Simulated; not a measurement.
The numbers below are computed, except where a source is named.
Db2+, configuration [Rn] 5f14 6d2 7s1.

Code: a radial shooting solver on a logarithmic mesh with Libxc functionals. Model: Dirac Kohn-Sham, PBEsol, spin-unpolarised, spherical densities, finite nucleus; open shells fill j = l - 1/2 first; Fermi nuclear charge, rms radius 5.96 fm (estimated from 0.836 A^(1/3) + 0.57 fm).

Energy parts (hartree):
total: -39709.2939
kinetic: 53100.9737
electron-nucleus: -106614.4643
Hartree: 14411.7269
exchange-correlation: -607.5302

Orbitals (lengths in bohr, moments of r in powers of bohr; r(max) is where P^2 peaks):
| orbital | occ. | eigenvalue (hartree) | r(max) | <1/r> | <r> | small-component weight |
|---|---|---|---|---|---|---|
| 1s1/2 | 2 | -5918.222 | 0.006221 | 159.1 | 0.01107 | 1.75e-01 |
| 2s1/2 | 2 | -1166.551 | 0.03912 | 41.66 | 0.04548 | 4.24e-02 |
| 2p1/2 | 2 | -1132.828 | 0.02654 | 41.90 | 0.03593 | 4.28e-02 |
| 2p3/2 | 4 | -854.7253 | 0.03735 | 26.61 | 0.04810 | 3.38e-02 |
| 3s1/2 | 2 | -306.9237 | 0.1116 | 14.85 | 0.1195 | 1.48e-02 |
| 3p1/2 | 2 | -290.8409 | 0.1022 | 14.81 | 0.1111 | 1.48e-02 |
| 3p3/2 | 4 | -224.6056 | 0.1233 | 10.74 | 0.1328 | 1.22e-02 |
| 3d3/2 | 4 | -199.3498 | 0.09369 | 10.65 | 0.1136 | 1.21e-02 |
| 3d5/2 | 6 | -187.1546 | 0.09903 | 9.960 | 0.1197 | 1.15e-02 |
| 4s1/2 | 2 | -84.56403 | 0.2471 | 6.356 | 0.2571 | 5.65e-03 |
| 4p1/2 | 2 | -76.89966 | 0.2417 | 6.262 | 0.2532 | 5.57e-03 |
| 4p3/2 | 4 | -58.52762 | 0.2810 | 4.871 | 0.2938 | 4.54e-03 |
| 4d3/2 | 4 | -46.49824 | 0.2672 | 4.702 | 0.2862 | 4.32e-03 |
| 4d5/2 | 6 | -43.34209 | 0.2777 | 4.458 | 0.2975 | 4.09e-03 |
| 4f5/2 | 6 | -27.49399 | 0.2295 | 4.233 | 0.2782 | 3.74e-03 |
| 4f7/2 | 8 | -26.59256 | 0.2339 | 4.141 | 0.2835 | 3.65e-03 |
| 5s1/2 | 2 | -20.72945 | 0.4975 | 2.913 | 0.5161 | 2.04e-03 |
| 5p1/2 | 2 | -17.44651 | 0.5049 | 2.805 | 0.5283 | 1.94e-03 |
| 5p3/2 | 4 | -12.46971 | 0.5815 | 2.264 | 0.6119 | 1.53e-03 |
| 5d3/2 | 4 | -7.67573 | 0.6089 | 2.049 | 0.6598 | 1.30e-03 |
| 5d5/2 | 6 | -6.95077 | 0.6320 | 1.948 | 0.6872 | 1.21e-03 |
| 6s1/2 | 2 | -3.68312 | 1.025 | 1.229 | 1.113 | 5.22e-04 |
| 6p1/2 | 2 | -2.63868 | 1.096 | 1.108 | 1.218 | 4.33e-04 |
| 6p3/2 | 4 | -1.79992 | 1.308 | 0.8761 | 1.479 | 2.92e-04 |
| 5f5/2 | 6 | -1.54094 | 0.7161 | 1.486 | 0.8874 | 7.47e-04 |
| 5f7/2 | 8 | -1.41824 | 0.7312 | 1.442 | 0.9137 | 7.11e-04 |
| 7s1/2 | 1 | -0.75278 | 2.479 | 0.4581 | 2.767 | 8.36e-05 |
| 6d3/2 | 2 | -0.71042 | 1.705 | 0.6062 | 2.099 | 1.37e-04 |
| 6d5/2 | 0 | -0.65583 | 1.809 | 0.5679 | 2.228 | 1.20e-04 |
| 7p1/2 | 0 | -0.54102 | 2.892 | 0.3853 | 3.262 | 5.99e-05 |
| 7p3/2 | 0 | -0.43984 | 3.455 | 0.3244 | 3.850 | 4.53e-05 |

The highest occupied level is 6d3/2 at -19.332 eV. Summed over all electrons, <r^2> = 59.64 bohr^2, which gives a Langevin (diamagnetic) susceptibility term of -47.2 x 10^-6 cm^3/mol. The density falls to 0.001 e/bohr^3 at r = 4.08 bohr. The electron density at the nucleus is 1.875e+07 e/bohr^3.

Run time: the run behind this took 0.24 s (wall time) on one thread (processor not recorded).
